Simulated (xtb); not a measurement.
C₃H₈N, doublet, geometry from GFN2-xTB. Base run: xtb with GFN2-xTB.

xtb was given this input:
```
$ xtb mol.xyz --gfn 2 --chrg 0 --uhf 1 --json

# file mol.xyz
12

C     -0.62667224     1.28621302     0.14329601
C     -0.01933799    -0.03669344     0.39344739
C      1.43057375    -0.11714234    -0.07366094
N     -0.79208577    -1.07592181    -0.32245454
H     -0.42635380     1.79297116    -0.78303827
H     -1.47513026     1.61073911     0.71632173
H     -0.08000978    -0.29774481     1.45626300
H      2.04796456     0.56417111     0.50512215
H      1.50318320     0.15377893    -1.12483008
H      1.80094900    -1.13067584     0.05145895
H     -0.77226340    -0.89055284    -1.32089195
H     -1.76112015    -1.06549754    -0.02171849
```

Each row names what was changed in the base input (with any setting that the change needs).

```tsv
change	ΔE vs base (kcal/mol)	SCF cycles	dipole (D)
base	0.000	10	1.02
charge = 1; multiplicity = 1	290.1	12	-
charge = 0; multiplicity = 6	614.5	14	0.24
charge = 1; multiplicity = 3	324.7	12	-
charge = 2; multiplicity = 2	762.0	15	-
charge = 0; multiplicity = 4	276.5	11	0.83
charge = -1; multiplicity = 1	-91.9	10	-
```

All states are at the same geometry, so the differences are vertical. In GFN-xTB differences between charges lack an empirical shift and aren't ionisation energies, and spin states lack spin polarisation.
